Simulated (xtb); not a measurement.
lithium hydride (HLi), singlet, at a GFN2-xTB geometry (such geometries of metal compounds can be far from the true shape), atoms displaced at random by about 0.05 Å a coordinate.

Here is a job for xtb.
```
$ xtb mol.xyz --gfn 1 --opt --json

# file mol.xyz
2

Li    -0.03462914    -0.06531917    -0.32497372
H      0.02985170    -0.01284612     1.05353785
```

Question: What does this run give for the HOMO-LUMO gap, total energy at the end of the optimisation?

Answer: 
HOMO-LUMO gap: 4.62 eV
total energy at the end of the optimisation: -0.8834 Eh
